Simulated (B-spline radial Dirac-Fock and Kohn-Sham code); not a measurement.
**Form factor and incoherent scattering function of Fm**

System: the free fermium atom, configuration [Rn] 5f12 7s2.

Input of the calculation (task.json; shells as n, l, electrons):

```json
{"items": [{
  "Z": 100,
  "q": 0,
  "cfg": [[1, 0, 2], [2, 0, 2], [2, 1, 6], [3, 0, 2], [3, 1, 6], [3, 2, 10], [4, 0, 2], [4, 1, 6], [4, 2, 10], [4, 3, 14], [5, 0, 2], [5, 1, 6], [5, 2, 10], [5, 3, 12], [6, 0, 2], [6, 1, 6], [7, 0, 2]],
  "A": 257,
  "rrms": 5.8852,
  "do": ["scatter"],
  "s": [0.0, 0.05, 0.1, 0.15, 0.2, 0.25, 0.3, 0.35, 0.4, 0.45, 0.5, 0.6, 0.7, 0.8, 0.9, 1.0, 1.1, 1.2, 1.4, 1.6, 1.8, 2.0, 2.5, 3.0, 3.5, 4.0, 5.0, 6.0],
  "pz": [0, 0.1, 0.2, 0.3, 0.4, 0.5, 0.6, 0.8, 1.0, 1.2, 1.4, 1.6, 1.8, 2.0, 2.5, 3.0, 4.0, 5.0, 7.0, 10.0, 15.0, 20.0, 30.0, 40.0, 60.0, 100.0],
  "hv_scatter": [1000, 2000, 5000, 8047.8, 10000, 17479.3, 20000, 30000, 50000, 100000, 200000, 500000, 1000000]
}]}
```

Command: `python xray_run.py task.json out`

The computed values come from a radial B-spline solver: Dirac-Fock orbitals of the configuration average with a finite nucleus. f₀ is the Fourier transform of the spherical electron density, S the Waller-Hartree incoherent function, and s = sin θ/λ. The electron scattering factor follows from the Mott-Bethe formula f_e = 0.023934 Å⁻¹·(Z − f₀)/s².

| s (Å⁻¹) | f₀ | S | f_e (Å) |
| --- | --- | --- | --- |
| 0 | 100.000 | 0.000 | – |
| 0.05 | 98.434 | 2.048 | 14.992 |
| 0.1 | 94.779 | 5.605 | 12.495 |
| 0.15 | 90.357 | 9.103 | 10.257 |
| 0.2 | 85.619 | 12.401 | 8.605 |
| 0.25 | 80.772 | 15.362 | 7.363 |
| 0.3 | 76.031 | 18.092 | 6.374 |
| 0.35 | 71.567 | 20.702 | 5.555 |
| 0.4 | 67.467 | 23.207 | 4.867 |
| 0.45 | 63.751 | 25.588 | 4.284 |
| 0.5 | 60.399 | 27.842 | 3.791 |
| 0.6 | 54.625 | 32.041 | 3.017 |
| 0.7 | 49.831 | 35.915 | 2.450 |
| 0.8 | 45.776 | 39.486 | 2.028 |
| 0.9 | 42.293 | 42.778 | 1.705 |
| 1 | 39.260 | 45.837 | 1.454 |
| 1.1 | 36.575 | 48.688 | 1.255 |
| 1.2 | 34.159 | 51.321 | 1.094 |
| 1.4 | 29.906 | 55.865 | 0.856 |
| 1.6 | 26.223 | 59.518 | 0.690 |
| 1.8 | 23.044 | 62.551 | 0.568 |
| 2 | 20.382 | 65.219 | 0.476 |
| 2.5 | 15.876 | 71.039 | 0.322 |
| 3 | 13.446 | 75.943 | 0.230 |
| 3.5 | 11.770 | 79.864 | 0.172 |
| 4 | 10.240 | 82.862 | 0.134 |
| 5 | 7.568 | 87.032 | 0.088 |
| 6 | 5.881 | 89.887 | 0.063 |

f₀ starts at the number of electrons, 100, and has fallen to half at s ≈ 0.70 Å⁻¹. The sum of ⟨r²⟩ over the electrons is 91.97 bohr². It fixes the forward electron scattering factor, f_e(0) = (a₀/3)Σ⟨r²⟩ = 16.223 Å.
